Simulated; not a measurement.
A nucleus of charge 87.3 with 87 electrons, 87 electrons, occupied as [Rn] 7s1.

Method: Dirac Kohn-Sham, PBE, spin-unpolarised, spherical densities, finite nucleus; Fermi nuclear charge, rms radius 5.6951 fm; computed with a radial shooting solver on a logarithmic mesh with Libxc functionals.

Energy parts (eV):
total: -667576.92
kinetic: 795933.90
electron-nucleus: -1704309.92
Hartree: 252647.07
exchange-correlation: -11847.98

Orbitals (lengths in bohr, moments of r in powers of bohr; <r^-3> diverges for s and p1/2; r(90%) holds 90 % of the orbital's charge):
orbital,occ.,eigenvalue (eV),r(90%),<r^-3>,<r>,<r^2>,small-component weight
1s1/2,2,-101936.4,0.0271,-,0.01473,0.0003030,1.13e-01
2s1/2,2,-18657.58,0.0964,-,0.06118,0.004501,2.63e-02
2p1/2,2,-17972.11,0.0839,-,0.04984,0.003132,2.64e-02
2p3/2,4,-15014.34,0.0966,29230,0.05943,0.004304,2.28e-02
3s1/2,2,-4610.312,0.235,-,0.1591,0.02911,8.95e-03
3p1/2,2,-4296.412,0.226,-,0.1498,0.02627,8.91e-03
3p3/2,4,-3624.651,0.250,7088,0.1672,0.03248,7.84e-03
3d3/2,4,-3113.349,0.225,1254,0.1446,0.02455,7.73e-03
3d5/2,6,-2973.544,0.232,993.0,0.1498,0.02622,7.46e-03
4s1/2,2,-1120.915,0.499,-,0.3482,0.1370,3.17e-03
4p1/2,2,-981.3279,0.504,-,0.3475,0.1376,3.08e-03
4p3/2,4,-811.0772,0.554,1811,0.3830,0.1667,2.66e-03
4d3/2,4,-584.8000,0.569,296.1,0.3828,0.1691,2.46e-03
4d5/2,6,-553.1321,0.584,228.6,0.3938,0.1787,2.36e-03
4f5/2,6,-257.2368,0.613,53.91,0.3916,0.1811,2.01e-03
4f7/2,8,-249.4381,0.621,50.77,0.3972,0.1863,1.97e-03
5s1/2,2,-228.0856,1.06,-,0.7453,0.6214,9.46e-04
5p1/2,2,-176.5759,1.12,-,0.7829,0.6889,8.57e-04
5p3/2,4,-139.8556,1.24,387.6,0.8650,0.8409,7.23e-04
5d3/2,4,-65.2376,1.48,48.96,1.005,1.153,5.36e-04
5d5/2,6,-60.1036,1.53,37.18,1.037,1.228,5.07e-04
6s1/2,2,-31.6413,2.49,-,1.739,3.391,1.99e-04
6p1/2,2,-18.5804,2.93,-,2.009,4.564,1.47e-04
6p3/2,4,-13.7083,3.35,49.01,2.289,5.942,1.13e-04
7s1/2,1,-3.6454,7.38,-,5.027,28.57,2.23e-05

The highest occupied level is 7s1/2 at -3.645 eV. The electron density at the nucleus is 4.191e+06 e/bohr^3. The density falls to 0.001 e/bohr^3 at r = 4.90 bohr. Summed over all electrons, <r^2> = 92.29 bohr^2, which gives a Langevin (diamagnetic) susceptibility term of -73.1 x 10^-6 cm^3/mol.

The calculation behind this took 0.18 s of wall time on one thread (processor not recorded).
